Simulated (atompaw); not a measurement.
**How hard is this Dy PAW (atompaw) potential?**

dysprosium, PAW, made with atompaw 4.2.0.5 (PBE, scalar-relativistic). Core [Kr] 4d10 5s2, reference 4f10 5p6 5d1 6s1 6p0. Waves: 6s (bound): rc 3.00 bohr; 6s channel at 2.05 Ry: rc 3.00 bohr; 5p (bound): rc 2.25 bohr; 6p (bound, empty): rc 2.35 bohr; 5d (bound): rc 3.00 bohr; 5d channel at 0.4 Ry: rc 3.00 bohr; 4f (bound): rc 1.50 bohr; 4f channel at 0.9 Ry: rc 1.50 bohr. Local part: bessel scheme, radius 2.80 bohr. Core correction: smooth core density matched at 2.80 bohr. Augmentation charge: sinc compensation charge, radius 2.70 bohr; PAW radius 3.00 bohr; waves and projectors: custom rrkj vanderbiltortho.

The pseudo-atom Hamiltonian at the reference potential is diagonalised in spherical Bessel functions j_l(qr) that vanish at 20 bohr, with q² up to the cutoff. All-electron valence levels (Ry): 6s -0.2620, 5p -1.8116, 6p -0.0841, 5d -0.0655, 4f -0.1783.

Q: How do the lowest levels (Ry) of each channel move with the cutoff, and are there ghosts?

A:

```csv
cutoff (Ry),s #1,s #2,p #1,p #2,p #3,d #1,f #1,f #2,Σ f·Δε (mRy)
8,-0.2619,-0.0108,-1.7607,-0.0720,0.0419,-0.0608,0.0794,0.1957,2887.5
18,-0.2620,-0.0109,-1.8112,-0.0825,0.0367,-0.0655,0.0793,0.1950,2579.1
40,-0.2620,-0.0109,-1.8116,-0.0840,0.0360,-0.0655,-0.1170,0.0795,613.3
60,-0.2620,-0.0109,-1.8116,-0.0840,0.0360,-0.0655,-0.1767,0.0795,15.9
110,-0.2620,-0.0109,-1.8116,-0.0840,0.0360,-0.0655,-0.1782,0.0795,1.2
180,-0.2620,-0.0109,-1.8116,-0.0840,0.0360,-0.0655,-0.1783,0.0795,0.2
400,-0.2620,-0.0109,-1.8116,-0.0840,0.0360,-0.0655,-0.1783,0.0795,0.0
```

Result: no extra level below or beside the all-electron valence levels (s, p, d, f tested); 10 mRy is reached at 80 Ry and 1 mRy at 140 Ry.

Time and hardware: the atompaw run behind this needed 2.2 min of wall time on one thread (processor not recorded).
